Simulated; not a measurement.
Reaction (formal exchange of groups at the Si–I bond): `FC[SiH2]I` + `[AlH2][Cl]` → `FC[SiH2][AlH][Cl]` + HI

Isolated molecules relaxed with PBE0-D4/def2-TZVP; ΔE leaves out vibrations. CCSD(T)/CBS is the MP2 limit (def2-TZVPP, def2-QZVPP) plus CCSD(T) − MP2 in def2-TZVPP, frozen cores. This one scheme is used for every species. Functionals use def2-TZVPP. B3LYP here is the variant with VWN-RPA as its local correlation; programs differ in this. def2 core potentials past Kr. For I outer-core shells are correlated without core-valence functions, which leaves a few kJ/mol of doubt a bond. One conformer a species, not always the lowest. Close contacts that the SMILES don't draw, and that count in the energies: Al···F 2.02 Å in `FC[SiH2][AlH][Cl]`.

`FC[SiH2]I`:

```xyz
8

F     0.190   -1.545    1.166
C     0.125   -1.011   -0.109
Si    0.078    0.879   -0.057
I    -1.962    1.638    1.035
H    -0.761   -1.412   -0.612
H     1.010   -1.339   -0.669
H     0.084    1.381   -1.453
H     1.236    1.410    0.698
```

`[AlH2][Cl]`:

Z-matrix (Å, degrees):
```
Al
Cl 1 2.097
H 1 1.575 2 117.5
H 1 1.575 2 117.5 3 -180.0
```

`FC[SiH2][AlH][Cl]`:

```xyz
10

F     1.419    0.227   -0.145
C     0.431    1.035    0.616
Si   -1.168   -0.031    0.480
Al    0.363   -1.308   -0.934
Cl    0.289   -0.816   -2.990
H     0.887    1.138    1.600
H     0.425    1.993    0.099
H    -1.553   -0.461    1.852
H    -2.256    0.819   -0.073
H     1.164   -2.598   -0.505
```

HI:

Z-matrix (Å, degrees):
```
I
H 1 1.610
```

```
          level  ΔE (kJ/mol)  difference from CCSD(T)/CBS
         PBE-D4         44.9                        -11.5
      r2SCAN-D4         49.3                         -7.1
        PBE0-D4         51.8                         -4.6
       B3LYP-D4         55.3                         -1.1
        ωB97X-V         53.4                         -3.0
         B2PLYP         58.5                          2.1
            PBE         46.8                         -9.6
         r2SCAN         50.0                         -6.4
          B3LYP         58.1                          1.7
  HF/def2-TZVPP         80.4                         24.0
 MP2/def2-TZVPP         63.6                          7.2
CCSD/def2-TZVPP         53.0                         -3.4
  HF/def2-QZVPP         80.5                         24.1
 MP2/def2-QZVPP         68.0                         11.6
   HF/CBS(def2)         80.6                         24.2
 CCSD/CBS(def2)         60.5                          4.1
    CCSD(T)/CBS         56.4                            0
```

Largest T1 diagnostic among the species: 0.012.

In def2-TZVPP, CCSD(T) changes the Hartree–Fock value by −31.5 kJ/mol (the triples alone add −4.1 kJ/mol) and MP2 changes it by −16.8 kJ/mol. From PBE to PBE0 (25 % exact exchange), in def2-TZVPP and without D4, ΔE moves by +6.7 kJ/mol.

CCSD(T)/CBS has its own doubt, a few kJ/mol and more with outer-core shells, so smaller differences from it don't rank the levels.

Wall times of runs on species here (2 to 10 atoms): PBE-D4/def2-TZVPP single point (4 runs), 0.4 to 2.3 s each; B3LYP-D4/def2-TZVPP single point (4 runs), 0.4 to 4.4 s each; PBE0-D4/def2-TZVP vibrational analysis (2 runs), 2.9 to 3.6 s each; CCSD(T)/def2-QZVPP single point (2 runs), 2.6 to 4.3 s each; PBE0-D4/def2-TZVP relaxation (4 runs), 1.8 to 31 s each; CCSD(T)/def2-TZVPP single point (4 runs), 0.8 s to 2 min each. They ran on 2 to 4 threads of Arm Neoverse V1 or Arm Neoverse V2 (where recorded). Some hosts were shared with other jobs. The program was a development build.
